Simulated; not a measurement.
Program: an electronic-structure code.

Input file:

```yaml
crystal:
  periodic: [false, false, false]
  atoms:
    - { symbol: B, position_ang: [-0.071749, -0.66403, -0.406734] }
    - { symbol: H, position_ang: [-0.221265, -1.753237, 0.129423] }
    - { symbol: "N", position_ang: [1.23698, -0.158509, -0.545401] }
    - { symbol: H, position_ang: [2.053879, -0.690792, -0.247604] }
    - { symbol: H, position_ang: [1.463975, 0.715531, -1.025499] }
    - { symbol: "N", position_ang: [-1.214458, 0.039196, -0.832159] }
    - { symbol: H, position_ang: [-2.154942, -0.331805, -0.700154] }
    - { symbol: H, position_ang: [-1.196525, 0.965652, -1.268607] }
    - { symbol: P, position_ang: [-0.772045, 2.556507, 0.911493] }
    - { symbol: H, position_ang: [-1.37915, 1.721515, 1.913983] }
    - { symbol: H, position_ang: [-0.217532, 3.455013, 1.899141] }
    - { symbol: H, position_ang: [0.417329, 1.73876, 0.866319] }
basis:
  gaussian: { orbitals: def2-SVP }
hamiltonian:
  xc: lda
neb:
  order_check: false
  images: 5
  f_tol: 0.05
  max_iterations: 8
  final_atoms:
    - { symbol: B, position: [-0.11968828, 0.83095448, -0.552561] }
    - { symbol: H, position: [-0.29867497, -0.70544426, 2.44134061] }
    - { symbol: "N", position: [1.20138076, 0.43792378, -0.84182512] }
    - { symbol: H, position: [1.43498216, -0.3616492, -1.43447875] }
    - { symbol: H, position: [2.01651728, 0.93110735, -0.47874711] }
    - { symbol: "N", position: [-1.24387773, 0.14927542, -1.05733144] }
    - { symbol: H, position: [-1.1810569, -0.66577463, -1.67137846] }
    - { symbol: H, position: [-2.2006311, 0.42875379, -0.84305206] }
    - { symbol: P, position: [-0.39978916, 2.47539836, 0.44577239] }
    - { symbol: H, position: [-1.49275496, 1.97338439, 1.24340339] }
    - { symbol: H, position: [0.56541403, 2.18162462, 1.47762678] }
    - { symbol: H, position: [-0.33732414, -0.08175311, 1.96543178] }
  initial_path: idpp
```

Launched with:

```bash
$ dft run input.yaml --threads 2 --pin off --max-ram 3072MiB --backend cpu --events-out ev --progress --plain --runs-dir out
```

Problem. What happens when this is run?

Solution. The program refused the input.

```
Error: 12 input errors — fix all and re-run
  1. invalid value for `neb.final_atoms`: atom 0 takes position alone, and under basis.gaussian position_ang alone
  2. invalid value for `neb.final_atoms`: atom 1 takes position alone, and under basis.gaussian position_ang alone
  3. invalid value for `neb.final_atoms`: atom 2 takes position alone, and under basis.gaussian position_ang alone
  4. invalid value for `neb.final_atoms`: atom 3 takes position alone, and under basis.gaussian position_ang alone
  5. invalid value for `neb.final_atoms`: atom 4 takes position alone, and under basis.gaussian position_ang alone
  6. invalid value for `neb.final_atoms`: atom 5 takes position alone, and under basis.gaussian position_ang alone
  7. invalid value for `neb.final_atoms`: atom 6 takes position alone, and under basis.gaussian position_ang alone
  8. invalid value for `neb.final_atoms`: atom 7 takes position alone, and under basis.gaussian position_ang alone
  9. invalid value for `neb.final_atoms`: atom 8 takes position alone, and under basis.gaussian position_ang alone
 10. invalid value for `neb.final_atoms`: atom 9 takes position alone, and under basis.gaussian position_ang alone
 11. invalid value for `neb.final_atoms`: atom 10 takes position alone, and under basis.gaussian position_ang alone
 12. invalid value for `neb.final_atoms`: atom 11 takes position alone, and under basis.gaussian position_ang alone
```

Time and hardware: the LDA/def2-SVP path search behind this (12 atoms in its input) lasted 0.02 s of wall time on 2 threads of Arm Neoverse V2. The host was shared, and the program was a development build.
